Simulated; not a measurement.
Results of a calculation; reference values are marked as such.
All-electron atom: the berkelium ion Bk+ in [Rn] 5f7 6d1 7s2 (not the ground configuration).

Code: a radial shooting solver on a logarithmic mesh with Libxc functionals. Model: Dirac Kohn-Sham, BLYP, spin-unpolarised, spherical densities, finite nucleus; open shells fill j = l - 1/2 first; Fermi nuclear charge, rms radius 5.82 fm (estimated from 0.836 A^(1/3) + 0.57 fm).

Energy parts (eV):
part                       energy
total                  -876208.08
kinetic                1104875.98
electron-nucleus      -2289478.60
Hartree                 322798.69
exchange-correlation    -14404.16

Orbitals (lengths in bohr, moments of r in powers of bohr; r(90%) holds 90 % of the orbital's charge):
| orbital | occ. | eigenvalue (eV) | r(90%) | <r> |
|---|---|---|---|---|
| 1s1/2 | 2 | -131725.7 | 0.0235 | 0.01260 |
| 2s1/2 | 2 | -25123.50 | 0.0827 | 0.05203 |
| 2p1/2 | 2 | -24304.82 | 0.0712 | 0.04176 |
| 2p3/2 | 4 | -19307.71 | 0.0857 | 0.05270 |
| 3s1/2 | 2 | -6460.937 | 0.201 | 0.1358 |
| 3p1/2 | 2 | -6079.763 | 0.193 | 0.1271 |
| 3p3/2 | 4 | -4912.495 | 0.220 | 0.1467 |
| 3d3/2 | 4 | -4307.290 | 0.196 | 0.1260 |
| 3d5/2 | 6 | -4077.906 | 0.203 | 0.1317 |
| 4s1/2 | 2 | -1708.039 | 0.421 | 0.2937 |
| 4p1/2 | 2 | -1531.922 | 0.422 | 0.2909 |
| 4p3/2 | 4 | -1219.479 | 0.475 | 0.3288 |
| 4d3/2 | 4 | -939.3023 | 0.478 | 0.3234 |
| 4d5/2 | 6 | -882.9473 | 0.494 | 0.3344 |
| 4f5/2 | 6 | -513.9236 | 0.491 | 0.3189 |
| 4f7/2 | 8 | -498.5892 | 0.499 | 0.3243 |
| 5s1/2 | 2 | -400.4920 | 0.848 | 0.6016 |
| 5p1/2 | 2 | -329.0284 | 0.883 | 0.6213 |
| 5p3/2 | 4 | -250.1747 | 0.996 | 0.7010 |
| 5d3/2 | 4 | -144.9836 | 1.12 | 0.7710 |
| 5d5/2 | 6 | -133.1738 | 1.16 | 0.7983 |
| 6s1/2 | 2 | -68.4350 | 1.85 | 1.308 |
| 6p1/2 | 2 | -46.7513 | 2.08 | 1.446 |
| 6p3/2 | 4 | -33.3920 | 2.44 | 1.687 |
| 5f5/2 | 6 | -19.6030 | 1.78 | 1.127 |
| 5f7/2 | 1 | -17.9635 | 1.84 | 1.159 |
| 7s1/2 | 2 | -11.1357 | 4.81 | 3.342 |
| 6d3/2 | 1 | -10.1527 | 3.82 | 2.502 |
| 6d5/2 | 0 | -9.2594 | 4.05 | 2.646 |

The highest occupied level is 6d3/2 at -10.153 eV. The density falls to 0.001 e/bohr^3 at r = 4.79 bohr.

Time and hardware: the run behind this took 0.19 s on one thread (processor not recorded).
